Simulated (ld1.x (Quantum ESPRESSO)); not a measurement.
## Transferability test, TM potential for strontium (Sr)

ld1.x (Quantum ESPRESSO) 7.5 input, shortened:

```
&input
   title='Sr', zed=38., rel=2, dft='PBE', iswitch=3,
   config='[Kr] 4d0 5s2 5p0', rel_dist='average'
 /
 &inputp
   pseudotype=2, tm=.true., lloc=0,
   nlcc=.false.
 /
3
4P  2  1   6.00   0.00  1.65  1.65  0.0
4D  3  2   0.00   0.00  2.90  2.90  0.0
4S  1  0   2.00   0.00  1.90  1.90  0.0
 &test
   configts(1)='4s2 4p6 4d0 5s2 5p0'
 /
```

Open shells are filled in proportion to 2j + 1 (rel_dist='average').

Occupied shells without a wave of their own: 5s. They enter only through the test configuration that unscreens the potential.

Energies are relative to the spin-unpolarised reference configuration 4s2 4p6 4d0 5s2 5p0; without spin polarisation the order of configurations can differ from experiment. The frozen-core shift is the all-electron ΔE with the core orbitals held at their reference shape minus the fully relaxed ΔE.

```
valence configuration  charge  ΔE all-electron (eV)  error AE − PS (meV)  frozen-core shift (meV)
  4s2 4p6 4d0 5s1 5p0      +1                 5.885                 -357                      0.0
  4s2 4p6 4d0 5s0 5p0      +2                16.891                -1002                     +0.3
4s2 4p6 4d0 5s1.5 5p0    +0.5                 2.339                 -151                      0.0
  4s2 4p6 4d1 5s0 5p0      +1                 7.649                 -628                     +0.1
  4s2 4p6 4d1 5s1 5p0       0                 2.325                 -228                     +0.1
  4s2 4p6 4d0 5s0 5p2       0                 4.704                 -469                     +0.1
  4s2 4p6 4d0 5s0 5p1      +1                 8.820                 -664                     +0.1
```

Levels in the configuration 4s2 4p6 4d0 5s1.5 5p0:

| level | all-electron (eV) | pseudo (eV) |
| --- | --- | --- |
| 4s j=1/2 | -43.888 | -44.010 |
| 4p j=1/2 | -26.594 | -26.711 |
| 4p j=3/2 | -25.432 | -25.548 |
| 5s j=1/2 | -5.859 | -6.213 |

The 5s level has no wave, so the channel is fitted at the deeper level alone: the likely source of the large errors.

Time and hardware: the calculation behind this needed 3.9 s of wall time on one thread (processor not recorded).
